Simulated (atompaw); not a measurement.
PBEsol PAW (atompaw) dataset for plutonium, scalar-relativistic all-electron reference.

Pu, PAW, made with atompaw 4.2.0.5 (PBEsol, scalar-relativistic). Core [Xe] 4f14 5d10, reference 5f6 6s2 6p6 6d0 7s1 7p0 (charge +1). Waves: 6s (bound): rc 1.90 bohr; 7s (bound): rc 3.00 bohr; 6p (bound): rc 2.70 bohr; 7p (bound, empty): rc 2.75 bohr; 6d (bound, empty): rc 3.00 bohr; 6d channel at 1.15 Ry: rc 3.00 bohr; 5f (bound): rc 3.00 bohr; 5f channel at -0.25 Ry: rc 0.40 bohr. Local part: troulliermartins scheme with l = 4 at 1 Ry, radius 2.05 bohr. Core correction: smooth core density matched at 2.90 bohr. Augmentation charge: besselshape compensation charge, radius 2.45 bohr; PAW radius 3.00 bohr; waves and projectors: custom rrkj vanderbiltortho.

All-electron outer shells of the reference configuration (PBEsol, scalar-relativistic, ld1.x):

```json
{"shell": "5p", "level (eV)": "-229.03", "outermost node (bohr)": "0.39", "outermost maximum (bohr)": "0.67"}
{"shell": "5d", "level (eV)": "-112.05", "outermost node (bohr)": "0.41", "outermost maximum (bohr)": "0.76"}
{"shell": "6s", "level (eV)": "-55.30", "outermost node (bohr)": "0.75", "outermost maximum (bohr)": "1.29"}
{"shell": "6p", "level (eV)": "-28.64", "outermost node (bohr)": "0.85", "outermost maximum (bohr)": "1.56"}
{"shell": "7s", "level (eV)": "-8.93", "outermost node (bohr)": "1.69", "outermost maximum (bohr)": "3.30"}
{"shell": "5f", "level (eV)": "-8.15", "outermost node (bohr)": "0.42", "outermost maximum (bohr)": "0.99"}
{"shell": "6d", "level (eV)": "-6.83", "outermost node (bohr)": "1.03", "outermost maximum (bohr)": "2.36"}
{"shell": "7p", "level (eV)": "-5.01", "outermost node (bohr)": "2.15", "outermost maximum (bohr)": "4.51"}
```

(1) Does this generation succeed?

Results:

(1) No. atompaw 4.2.0.5 stopped with "atompaw: The overlap operator has at least one negative eigenvalue!": the overlap operator built from these waves and projectors is not positive definite.

Timing: the atompaw run behind this lasted 18 s of wall time on one thread (processor not recorded).
